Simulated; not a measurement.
C$_{3}$H$_{11}$AlO$_{2}$, SMILES `C[OH+][Al-]([CH3])([CH3])[OH]`. The species carries charge 0 and has multiplicity 1. Geometry: relaxed with PBE0-D4/def2-TZVP. It is one conformer, not always the lowest.

```xyz
17

C    -0.483   -2.220   -0.449
O     0.528   -1.304   -0.030
Al    0.266    0.635    0.356
C    -1.682    0.858    0.234
C     1.445    1.625   -0.861
O     0.898    0.233    1.941
H    -0.058   -3.221   -0.533
H    -1.325   -2.221    0.245
H    -0.825   -1.891   -1.428
H     0.856   -1.507    0.864
H    -2.074    0.657   -0.769
H    -1.962    1.891    0.469
H    -2.228    0.220    0.937
H     1.102    1.565   -1.899
H     1.481    2.691   -0.609
H     2.475    1.255   -0.837
H     1.587    0.736    2.369
```

Task: What is the dipole moment at ωB97M-V/def2-TZVPP? (An estimate is asked.)

Result: The calculation gave: 3.14 D, with components (0.13, -3.11, -0.35) D in this frame, pointing from negative to positive charge.

Task: And with PBE, r2SCAN, B3LYP? (Estimate.)

Result: Computed: PBE 3.01 D, r2SCAN 3.09 D, B3LYP 3.12 D.

Task: Give the Mulliken charges with ωB97M-V, r2SCAN, PBE in def2-TZVPP. (Estimate.)

Result: the program gave:
```tsv
atom	ωB97M-V	r2SCAN	PBE
C1	-0.20	-0.02	-0.16
O2	-0.17	-0.19	-0.13
Al3	0.58	0.58	0.47
C4	-0.57	-0.42	-0.47
C5	-0.56	-0.41	-0.47
O6	-0.47	-0.52	-0.45
H7	0.14	0.08	0.12
H8	0.15	0.09	0.13
H9	0.14	0.07	0.11
H10	0.21	0.22	0.20
H11	0.10	0.05	0.07
H12	0.11	0.06	0.09
H13	0.10	0.05	0.07
H14	0.10	0.05	0.08
H15	0.10	0.05	0.08
H16	0.10	0.05	0.08
H17	0.16	0.19	0.17
```

B3LYP here is the variant with VWN-RPA as its local correlation; programs differ in this.

Wall-clock times of runs on this molecule (17 atoms): PBE0-D4/def2-TZVPP single point, 4.9 s; B97M-V/def2-TZVPP single point, 15 s; wB97M-V/def2-TZVPP single point, 18 s; PBE0-D4/def2-TZVP relaxation, 68 s. They ran on 4 threads of Arm Neoverse V2. The hosts were shared with other jobs. The program was a development build.
